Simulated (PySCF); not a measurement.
BiF$_{3}$ (SMILES [F][Bi]([F])[F]), singlet, geometry from GFN2-xTB (such geometries of metal compounds can be far from the true shape) (core potentials on Bi).

Input for PySCF:
```python
from pyscf import gto, scf, dft, solvent

mol = gto.Mole()
mol.atom = '''
    Bi    0.005293   -0.004403    0.272944
    F    -1.346022   -1.027434   -0.830057
    F    -0.252491    1.685405   -0.807497
    F     1.549699   -0.617361   -0.879597
'''
mol.basis = 'def2-svp'
mol.ecp = {'Bi': 'def2-svp'}
mol.charge = 0
mol.spin = 0
mol.verbose = 4
mol.build()

mf = dft.RKS(mol)
mf.xc = 'b3lyp'
mf = mf.PCM()
mf.with_solvent.method = 'IEF-PCM'
mf.with_solvent.eps = 19.264
mf.with_solvent.r_probe = 0.5
mf.kernel()
mf.analyze()
```

**Question.** Predict the total energy from B3LYP/def2-SVP, IEF-PCM(2-propanol) (PySCF).

**Answer.** -514.0624 Eh

**Question.** What is the computed HOMO energy (B3LYP/def2-SVP, IEF-PCM(2-propanol))?

**Answer.** -9.40 eV

**Question.** Predict the HOMO-LUMO gap from B3LYP/def2-SVP, IEF-PCM(2-propanol).

**Answer.** 7.71 eV

**Question.** What is the computed nuclear repulsion energy (B3LYP/def2-SVP, IEF-PCM(2-propanol))?

**Answer.** 206.4684 Eh

**Question.** What is the computed number of basis functions (B3LYP/def2-SVP, IEF-PCM(2-propanol))?

**Answer.** 68
